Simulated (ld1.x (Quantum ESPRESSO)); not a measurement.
# Au (Z = 79): TM pseudisation with PBE, scalar-relativistic reference atom.

- Element: Au
- Generator: ld1.x (Quantum ESPRESSO) 7.5
- Type: norm-conserving Troullier–Martins (Kleinman–Bylander form)
- Functional: PBE
- Relativity: scalar-relativistic
- Frozen core: [Kr] 4d10 4f14 5s2
- Valence charge: 17
- Reference configuration: 5p6 5d10 6s0.5 6p0 (charge +0.5)
- Partial waves: 5p (bound): rc 1.25 bohr; 5d (bound): rc 2.05 bohr; 6s (bound): rc 2.45 bohr
- Local potential: the s channel
- Core correction: none

Task: Does the generator finish with these settings?

Result: Yes, a potential is produced.

Task: Estimate the cutoffs (Ry, on a coarse ladder) from which the occupation-weighted sum of valence levels, in a spherical-Bessel basis at the reference potential, stays within 10 and 1 mRy of its value at 400 Ry.

Result: 120 Ry and 160 Ry.

Task: What does a ghost test show?

Result: No extra level below or beside the all-electron valence levels (p, d, s, f tested).

Task: Which valence shell sets the plane-wave cutoff?

Result: 5p: its level needs 120 Ry to come within 1 mRy, against 45 Ry for 5d.

Task: Tests: 5p6 5d10 6s1 6p0; 5p6 5d10 6s0 6p0; 5p6 5d9 6s0 6p0; 5p6 5d10 6s0 6p1; 5p6 5d7 6s0 6p0; 5p6 5d9 6s2 6p0; 5p5 5d10 6s1 6p0. Which has the largest error in its energy relative to the reference configuration, and how large is it?

Result: 5p6 5d7 6s0 6p0, with -517 meV (all-electron minus pseudo) on +108.43 eV.

Timing: the calculation behind this took 3.1 s of wall time on one thread (processor not recorded).
